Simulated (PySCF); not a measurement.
Compound: C8H4N2S.
SMILES with atom numbers: `[N:1]#[C:2][c:3]1[n:4][cH:5][cH:6][c:7]2[cH:8][cH:9][s:10][c:11]12` (hydrogens: H12 on C5; H13 on C6; H14 on C8; H15 on C9)

The calculation used TDDFT PBE0/def2-SVPD, vertical, gas phase, core orbitals frozen in the response (PySCF 2.14.0, density-fitted response routines). Geometry: PBE0-D3(BJ)/def2-SVP; no solvent, vibrations or thermal averaging.

Computed states:

| state | E (eV) | f |
| --- | --- | --- |
| S1 | 4.24 | 0.086 |
| S2 | 4.45 | 0.0011 |
| S3 | 4.75 | 0.0094 |
| S4 | 5.42 | 0.0011 |
| S5 | 5.50 | 0.383 |
| S6 | 5.78 | 0.0000 |

Each state is given a Gaussian of 0.25 eV full width at half maximum, with ε(max) = 2.175×10⁸ f / Δν̃ (Δν̃ the width in cm⁻¹). The width is an assumption, not a result. The curve ends short of the highest state used, and states not computed would add to its high-energy end.

(1) What does the envelope look like, and where are its maxima?

(2) On this curve, what absorbance would a 10⁻⁵ mol/L sample give at 266 nm over a 1 cm path?

(3) Coming from long wavelengths, where does ε first pass 100 L mol⁻¹ cm⁻¹?

Results:

(1) 
| λ (nm) | ε (L mol⁻¹ cm⁻¹) |
| --- | --- |
| 239.4 | 401 |
| 241.7 | 90 |
| 244.0 | 25 |
| 246.3 | 34 |
| 248.7 | 95 |
| 251.0 | 219 |
| 253.3 | 420 |
| 255.6 | 667 |
| 258.0 | 898 |
| 260.3 | 1008 |
| 262.6 | 968 |
| 264.9 | 807 |
| 267.3 | 591 |
| 269.6 | 423 |
| 271.9 | 362 |
| 274.2 | 469 |
| 276.6 | 849 |
| 278.9 | 1580 |
| 281.2 | 2750 |
| 283.5 | 4335 |
| 285.9 | 6215 |
| 288.2 | 7864 |
| 290.5 | 8959 |
| 292.8 | 9224 |
| 295.1 | 8617 |
| 297.5 | 7269 |
| 299.8 | 5640 |
| 302.1 | 4021 |
| 304.4 | 2644 |
| 306.8 | 1573 |
| 309.1 | 887 |
| 311.4 | 466 |
| 313.7 | 229 |
| 316.1 | 102 |
| 318.4 | 44 |
| 320.7 | 18 |

Maxima: 292 nm (4.24 eV), ε about 9200, made up of S1 (100%); 261 nm (4.75 eV), ε about 1000, made up of S3 (100%) (ε in L mol⁻¹ cm⁻¹; maxima over ε = 5, shares over 10%). At its high-energy end, 5.18 eV, the curve is still rising (ε about 410, from S5).

(2) 266 nm is 4.661 eV, where ε is about 710 L mol⁻¹ cm⁻¹, so A = ε c l ≈ 0.0071 (Beer–Lambert, with the gas-phase spectrum and the assumed width).

(3) At about 316 nm (3.92 eV), 0.32 eV below S1.

The TDDFT PBE0/def2-SVPD run behind this (15 atoms in its input) took 2.8 min (wall time) on one thread (processor not recorded).
